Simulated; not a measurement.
`B[SiH2]C=N` + `Cl[SiH]1N[SiH2]1` → `BN1[SiH2][SiH]1Cl` + `N=C[SiH3]` at 600 K and 1 bar (cleavage of the B–Si bond).

Program: an electronic-structure code. Geometries: PBE0-D4/def2-TZVP. ΔE: electronic, gas phase. CCSD(T)/CBS is the MP2 limit (def2-TZVPP, def2-QZVPP) plus CCSD(T) − MP2 in def2-TZVPP, frozen cores. Each species was taken in one conformer, which may not be the lowest.

```tsv
species	CCSD(T)/CBS energy (Eh)	H − E (kJ/mol)	S (J/(mol·K))
`B[SiH2]C=N`	-410.16185	235.7	415.8
`Cl[SiH]1N[SiH2]1`	-1095.09347	166.3	398.9
`BN1[SiH2][SiH]1Cl`	-1120.50903	208.9	451.1
`N=C[SiH3]`	-384.79808	188.8	351.8
```

H − E and S are ideal-gas, rigid-rotor, harmonic terms from PBE0-D4/def2-TZVP, for one conformer and one mirror image of each species. 1 Eh = 2625.50 kJ/mol, R = 8.31446 J/(mol·K).

**Question.** By hand: ΔE, ΔH, ΔS and ΔG.

**Answer.** ΔE = (-1120.50903) + (-384.79808) − (-410.16185) − (-1095.09347) = -0.05179 Eh = -136.0 kJ/mol. Δ(H − E) = 208.9 + 188.8 − 235.7 − 166.3 = -4.3, so ΔH = -140.3 kJ/mol. ΔS = 451.1 + 351.8 − 415.8 − 398.9 = -11.8 J/(mol·K). ΔG = -140.3 − 600 × (-11.8)/1000 = -133.2 kJ/mol.

**Question.** By hand: the equilibrium constant, and the temperature at which ΔG would vanish if ΔH and ΔS stayed fixed.

**Answer.** log₁₀ K = −ΔG/(RT ln 10) = 11.6. ΔG = 0 at ΔH/ΔS = 11890 K, far beyond where these terms or the molecules hold.

The number of gas molecules stays the same, so ΔS is small and ΔH decides. A doubt of 5 kJ/mol in ΔE shifts log₁₀ K by 0.4 here. Other conformers and mirror images would add mixing entropy, several J/(mol·K) or more a flexible species. These are equilibria of isolated gas molecules and say nothing of rates. Largest T1 diagnostic: 0.014 (customary marks: 0.02 for closed shells, 0.045 for open ones).

Wall-clock times of runs on species here (8 to 10 atoms): PBE0-D4/def2-TZVPP single point (4 runs), 1.8 to 3.6 s each; MP2/def2-QZVPP single point (4 runs), 11 to 23 s each; PBE0-D4/def2-TZVP relaxation (4 runs), 24 to 77 s each; CCSD(T)/def2-TZVPP single point (4 runs), 20 s to 1.9 min each; PBE0-D4/def2-TZVP vibrational analysis (4 runs), 52 s to 2.4 min each. They ran on 2 to 4 threads of Arm Neoverse V1 or Arm Neoverse V2. The hosts were shared with other jobs. The program was a development build.
